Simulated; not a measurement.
C₂₅H₈N₁₆OOs⁻, that is OsCO tetrapyrazinoporphyrazine with one electron more. Total charge -1; doublet. Geometry r2SCAN-D4/def2-SVP, that of the neutral singlet; atoms count from 1.

```xyz
51

C     2.185   -5.870   -1.614
C     2.394   -6.005   -0.223
N     2.107   -5.042    0.656
C     1.597   -3.946    0.097
C     1.389   -3.811   -1.295
N     1.682   -4.768   -2.174
C     0.818   -2.484   -1.519
N     0.498   -1.984   -2.698
C     0.018   -0.776   -2.923
N    -0.278    0.200   -1.989
C    -0.742    1.348   -2.604
N    -1.099    2.480   -2.028
C    -1.050    2.739   -0.735
N    -0.655    1.889    0.281
C    -0.714    2.522    1.508
N    -0.393    2.023    2.687
C     0.084    0.814    2.912
N     0.316   -0.185    1.985
C     0.843   -1.309    2.593
N     1.203   -2.440    2.016
C     1.153   -2.701    0.723
N     0.692   -1.875   -0.285
C     0.947   -1.024    4.023
N     1.385   -1.799    5.013
C     1.329   -1.216    6.213
C     0.859    0.102    6.411
N     0.428    0.882    5.417
C     0.476    0.295    4.222
C    -1.200    3.882    1.274
N    -1.432    4.861    2.145
C    -1.889    5.981    1.579
C    -2.097    6.116    0.188
N    -1.855    5.135   -0.685
C    -1.408    4.016   -0.119
C    -0.763    1.094   -4.044
N    -1.140    1.892   -5.041
C    -1.040    1.325   -6.245
C    -0.569    0.007   -6.443
N    -0.184   -0.789   -5.443
C    -0.291   -0.225   -4.242
H     2.441   -6.699   -2.286
H     2.811   -6.937    0.178
H     1.671   -1.808    7.071
H     0.837    0.525    7.423
H    -2.106    6.824    2.246
H    -2.474    7.062   -0.218
H    -1.343    1.931   -7.108
H    -0.510   -0.404   -7.458
Os   -0.162   -0.061    0.019
C    -1.844   -0.693    0.207
O    -2.926   -1.099    0.328
```

In the def2 sets Os takes a core potential; there is no spin–orbit coupling. Single mean-field runs in def2-SVP are fitted with def2-universal-jkfit.

**Question.** Estimate the Mulliken populations of the heavy atoms from the PBE0/def2-SVP orbitals of the program.

**Answer.** 
```csv
atom,charge (e),spin (α − β),d electrons
C1,0.02,-0.03,–
C2,0.02,0.05,–
N3,-0.10,-0.03,–
C4,-0.04,0.05,–
C5,-0.03,-0.01,–
N6,-0.10,0.03,–
C7,0.15,0.12,–
N8,-0.06,-0.06,–
C9,0.15,0.12,–
N10,-0.47,0.05,–
C11,0.18,-0.05,–
N12,-0.10,0.17,–
C13,0.18,-0.04,–
N14,-0.47,0.05,–
C15,0.15,0.12,–
N16,-0.05,-0.06,–
C17,0.15,0.12,–
N18,-0.47,0.05,–
C19,0.18,-0.05,–
N20,-0.10,0.17,–
C21,0.18,-0.04,–
N22,-0.47,0.05,–
C23,-0.04,0.05,–
N24,-0.10,-0.03,–
C25,0.02,0.05,–
C26,0.02,-0.03,–
N27,-0.10,0.03,–
C28,-0.03,-0.01,–
C29,-0.03,-0.01,–
N30,-0.10,0.03,–
C31,0.02,-0.03,–
C32,0.02,0.05,–
N33,-0.10,-0.03,–
C34,-0.04,0.05,–
C35,-0.04,0.05,–
N36,-0.10,-0.03,–
C37,0.02,0.05,–
C38,0.02,-0.03,–
N39,-0.10,0.03,–
C40,-0.03,-0.01,–
Os49,0.61,0.03,6.55
C50,0.17,0.01,–
O51,-0.16,0.01,–
```
Mulliken values depend strongly on the basis.

**Question.** Where does the spin sit?

**Answer.** Summed by element: C 0.57, N 0.40, H -0.01, Os 0.03, O 0.01, of 1 unpaired in all. Largest on single atoms: N20 0.17, N12 0.17, C15 0.12.

**Question.** And the Mayer bond orders between heavy atoms (over 0.3, the first 40 of 54)?

**Answer.** N10–Os49 0.59 (2.03 Å); N14–Os49 0.59 (2.03 Å); N18–Os49 0.59 (2.03 Å); N22–Os49 0.59 (2.03 Å); Os49–C50 1.51 (1.81 Å); C1–C2 1.31 (1.41 Å); C1–N6 1.54 (1.34 Å); C2–N3 1.53 (1.33 Å); N3–C4 1.54 (1.33 Å); C4–C5 1.28 (1.41 Å); C4–C21 1.05 (1.46 Å); C5–N6 1.52 (1.33 Å); C5–C7 1.07 (1.46 Å); C7–N8 1.57 (1.32 Å); C7–N22 1.11 (1.38 Å); N8–C9 1.57 (1.32 Å); C9–N10 1.11 (1.38 Å); C9–C40 1.07 (1.46 Å); N10–C11 1.20 (1.38 Å); C11–N12 1.54 (1.32 Å); C11–C35 1.05 (1.46 Å); N12–C13 1.54 (1.32 Å); C13–N14 1.20 (1.38 Å); C13–C34 1.05 (1.46 Å); N14–C15 1.11 (1.38 Å); C15–N16 1.57 (1.32 Å); C15–C29 1.07 (1.46 Å); N16–C17 1.57 (1.32 Å); C17–N18 1.11 (1.38 Å); C17–C28 1.07 (1.46 Å); N18–C19 1.20 (1.38 Å); C19–N20 1.54 (1.32 Å); C19–C23 1.05 (1.46 Å); N20–C21 1.54 (1.32 Å); C21–N22 1.20 (1.38 Å); C23–N24 1.54 (1.33 Å); C23–C28 1.28 (1.41 Å); N24–C25 1.53 (1.33 Å); C25–C26 1.31 (1.41 Å); C26–N27 1.54 (1.34 Å).
